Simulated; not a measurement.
All numbers were calculated with an electronic-structure code.

`F[SiH]1C[SiH2]O1` at its PBE0-D4/def2-TZVP geometry, where that method's forces vanish. Total charge 0; spin multiplicity 1.

```csv
atom,x (Å),y (Å),z (Å)
F1,-0.6851,-2.2543,-0.8598
Si2,0.3260,-1.0417,-0.6632
C3,0.1716,-0.1896,0.9964
Si4,-0.4213,1.2416,-0.0801
O5,-0.1936,0.3122,-1.4644
H6,1.6443,-1.5146,-1.1316
H7,-0.5601,-0.6226,1.6787
H8,1.1087,-0.0189,1.5275
H9,0.4487,2.4429,-0.0870
H10,-1.8393,1.6451,0.0835
```

For each bond, give half the difference of the two atoms' forces along it (eV/Å; positive pushes the atoms apart) under PBE-D4, r2SCAN-D4, B3LYP-D4, ωB97M-V in def2-TZVPP. (Estimate.)

The calculation gave: 
| bond | length (Å) | PBE-D4 | r2SCAN-D4 | B3LYP-D4 | ωB97M-V |
| --- | --- | --- | --- | --- | --- |
| F1–Si2 | 1.591 | 0.47 | 0.04 | 0.14 | 0.13 |
| Si2–C3 | 1.872 | -0.04 | 0.01 | 0.14 | 0.05 |
| Si2–O5 | 1.657 | 0.38 | 0.07 | 0.11 | 0.09 |
| Si2–H6 | 1.477 | -0.05 | -0.03 | -0.22 | -0.23 |
| C3–Si4 | 1.886 | 0.03 | 0.02 | 0.19 | 0.10 |
| C3–H7 | 1.090 | 0.08 | -0.01 | -0.07 | -0.05 |
| C3–H8 | 1.091 | 0.07 | -0.02 | -0.08 | -0.05 |
| Si4–O5 | 1.683 | 0.42 | 0.07 | 0.15 | 0.13 |
| Si4–H9 | 1.483 | 0.02 | -0.02 | -0.16 | -0.17 |
| Si4–H10 | 1.483 | 0.02 | -0.02 | -0.16 | -0.18 |

B3LYP here is the variant with VWN-RPA as its local correlation; programs differ in this.

Wall times of runs on this molecule (10 atoms): PBE-D4/def2-TZVPP single point, 1.9 s; PBE0-D4/def2-TZVPP single point, 2.1 s; B3LYP-D4/def2-TZVPP single point, 3.5 s; r2SCAN-D4/def2-TZVPP single point, 3.8 s; wB97M-V/def2-TZVPP single point, 8.5 s; PBE0-D4/def2-TZVP relaxation, 19 s. They ran on 4 threads of Arm Neoverse V2. The hosts were shared with other jobs. The program was a development build.
